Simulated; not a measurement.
A set of 12 reactions (bond dissociation), with CCSD(T)/CBS values in kJ/mol:

```tsv
reaction	ΔE
`C[Si](F)(Cl)C#N` → `[CH3]`• + `N#C[Si](F)Cl`•	431.8
`C[O][Mg][Cl]` → Cl• + `C[O][Mg]`•	484.1
`[SiH3]N([SiH2]Cl)[SiH2]Cl` → Cl• + `[SiH2]N([SiH3])[SiH2]Cl`•	478.6
`[OH][Ga]([OH])[F]` → F• + `[OH][Ga][OH]`•	553.5
`C[SiH](F)Br` → Br• + `C[SiH]F`•	448.0
`CC[Se]C` → `[CH3]`• + `CC[Se]`•	299.0
`C[CH2][GeH2][CH3]` → `[CH2][GeH2][CH3]`• + `[CH3]`•	396.9
`NC[O][GeH3]` → `[CH2]N`• + `[O][GeH3]`•	412.6
`CCOC(F)(F)F` → `F[C](F)F`• + `CC[O]`•	466.7
`NB(O)F` → `N[B]O`• + F•	712.0
`C[SiH](F)[GeH3]` → `[GeH3]`• + `C[SiH]F`•	332.8
`CO[SiH]([SiH3])Cl` → Cl• + `CO[SiH][SiH3]`•	480.4
```

Calculated with an electronic-structure code (gas phase, PBE0-D4/def2-TZVP geometries, no zero-point term in ΔE). CCSD(T)/CBS is the MP2 limit (def2-TZVPP, def2-QZVPP) plus CCSD(T) − MP2 in def2-TZVPP, frozen cores. This one scheme is used for every species, atoms too. Functionals use def2-TZVPP. B3LYP here is the variant with VWN-RPA as its local correlation; programs differ in this. Open shells (•) are unrestricted, without spin–orbit coupling. Spin–orbit coupling would lower the free atoms: a little for Cl, F; clearly for Br. For Br, Ga, Ge, Mg, Se outer-core shells are correlated without core-valence functions, so the limit isn't a true one: a few kJ/mol of doubt a bond, and 10 to 20 or more in all where bonds break to atoms. Scalar relativity is left out up to krypton. Each species was taken in one conformer, which may not be the lowest.

(1) Give the mean, mean absolute and largest difference (level minus CCSD(T)/CBS, kJ/mol) for: PBE-D4, B3LYP-D4, ωB97X-V, B2PLYP, r2SCAN, PBE0, HF/def2-TZVPP, MP2/def2-TZVPP, CCSD/def2-TZVPP, CCSD(T)/def2-TZVPP, HF/def2-QZVPP, MP2/def2-QZVPP, SCS-MP2/def2-QZVPP, HF/CBS(def2). (Best estimate.)

The largest T1 diagnostic in the set is 0.018, for `CC[O]`• (customary mark 0.045).

CCSD(T)/CBS is a level of theory with its own doubt, and the functionals carry their triple-zeta basis error, so these figures describe this set and don't rank the functionals.

Answers

(1) The calculation gave: 
| level | mean | mean absolute | largest |
| --- | --- | --- | --- |
| PBE-D4 | -17.6 | 17.6 | -40.2 |
| B3LYP-D4 | -28.4 | 28.4 | -45.2 |
| ωB97X-V | -6.7 | 7.3 | -16.8 |
| B2PLYP | -23.0 | 23.0 | -31.4 |
| r2SCAN | -29.2 | 29.2 | -47.2 |
| PBE0 | -25.6 | 25.6 | -39.6 |
| HF/def2-TZVPP | -136.9 | 136.9 | -170.1 |
| MP2/def2-TZVPP | 7.5 | 12.0 | 29.4 |
| CCSD/def2-TZVPP | -24.8 | 24.8 | -34.9 |
| CCSD(T)/def2-TZVPP | -15.2 | 15.2 | -28.8 |
| HF/def2-QZVPP | -137.2 | 137.2 | -169.4 |
| MP2/def2-QZVPP | 16.1 | 16.8 | 34.9 |
| SCS-MP2/def2-QZVPP | 6.5 | 8.4 | 19.4 |
| HF/CBS(def2) | -137.3 | 137.3 | -169.3 |

Wall times of runs on species here (4 to 14 atoms): PBE-D4/def2-TZVPP single point (27 runs), 0.45 to 32 s each on 2 to 4 threads, plus one NVIDIA H100 GPU for 3 of the runs; wB97X-V/def2-TZVPP single point (27 runs), 1.1 to 26 s each on 2 to 4 threads, plus one NVIDIA H100 GPU for 3 of the runs; CCSD(T)/def2-QZVPP single point (3 runs), 8.5 to 26 s each on 2 threads, plus one NVIDIA H100 GPU for one of the runs; PBE0-D4/def2-TZVP vibrational analysis (25 runs), 3.1 s to 3.2 min each on 2 to 4 threads, plus one NVIDIA H100 GPU for 4 of the runs. They ran on various AMD EPYC, Arm Neoverse and Intel Xeon processors (where recorded). Some hosts and some GPUs were shared with other jobs. The program was a development build.
